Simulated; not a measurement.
Results of a calculation; reference values are marked as such.
Correlation energies from several functionals, in hartree. Species: Am+ [Rn] 5f7 7s1; Sb [Kr] 4d10 5s2 5p3; Mg2+ [Ne]. Code: a radial shooting solver on a logarithmic mesh with Libxc functionals. Model: non-relativistic Kohn-Sham, PBE, spin-polarised, spherical densities, point nucleus. Every spin shell is full or empty, so the densities are truly spherical. Functionals are evaluated on that one density, not self-consistently.

functional      Am+       Sb      Mg2+
PW92        -9.9795  -4.8336  -0.81757
VWN5        -10.019  -4.8551  -0.82176
Chachiyo    -9.8689  -4.7689  -0.80223
PBE         -5.9499  -2.7024  -0.37381
PBEsol      -6.6387  -3.0585  -0.44008
P86         -6.6712  -3.0653  -0.41787
PW91        -6.3732  -2.9194  -0.41169
AM05        -9.4390  -4.5055  -0.73706
OP (B88)    -5.0441  -2.4749  -0.41217
r2SCAN      -6.0244  -2.7166  -0.36766
B95         -7.4330  -3.2835  -0.43463
Tao-Mo      -5.8346  -2.6092  -0.33765

Timing: 3 timed runs behind this took 0.16 to 0.47 s of wall time each, on one thread (processor not recorded).
